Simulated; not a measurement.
Question: Es4+, 95 electrons, occupied as [Rn] 5f7 6f2 (not the ground configuration). All-electron calculation, Dirac Kohn-Sham, PBE, spin-unpolarised, spherical densities, point nucleus; open shells fill j = l - 1/2 first. Program: a radial shooting solver on a logarithmic mesh with Libxc functionals. Some entries of the table are withheld. Estimate them.

orbital  occ.  eigenvalue (hartree)  <r^2> (bohr^2)  r(max) (bohr)
1s1/2       2             -5109.641       0.0002104       0.007033
2s1/2       2             -983.8666        0.003063        0.04315
2p1/2       2             -950.3828        0.002076        0.03012
2p3/2       4             -746.1517        0.003234        0.04002
3s1/2       2             -255.9092         0.01990         0.1224
3p1/2       2             -240.8017         0.01775         0.1129
3p3/2       4             -192.8339         0.02380         0.1323
3d3/2       4                   (1)         0.01768         0.1012
3d5/2       6                   (2)         0.01927         0.1062
4s1/2       2             -69.76501         0.09090         0.2716
4p1/2       2             -62.83629         0.08992         0.2670
4p3/2       4             -49.86948          0.1158         0.3039
4d3/2       4             -39.14573          0.1130         0.2906
4d5/2       6             -36.83525          0.1209         0.3008
4f5/2       6             -22.71085          0.1100         0.2515
4f7/2       8             -22.07299          0.1136         0.2559
5s1/2       2             -17.90492          0.3723         0.5535
5p1/2       2             -15.07196          0.3976            (3)
5p3/2       4             -11.72407          0.5103            (4)
5d3/2       4              -7.61309          0.6125         0.6762
5d5/2       6              -7.10951          0.6567         0.6988
6s1/2       2              -4.34384             (5)          1.137
6p1/2       2              -3.43108           1.947          1.218
6p3/2       4              -2.77684           2.555          1.392
5f5/2       6              -2.54181           1.142         0.8151
5f7/2       1              -2.45983           1.189         0.8297
6f5/2       2              -0.74866           12.37          2.987
6f7/2       0              -0.74231           12.64          3.028

Answer: 
(1) 3d3/2 eigenvalue (hartree): -169.8529
(2) 3d5/2 eigenvalue (hartree): -160.5843
(3) 5p1/2 r(max) (bohr): 0.5655
(4) 5p3/2 r(max) (bohr): 0.6387
(5) 6s1/2 <r^2> (bohr^2): 1.646

The run behind this took 0.2 s on one thread (processor not recorded).
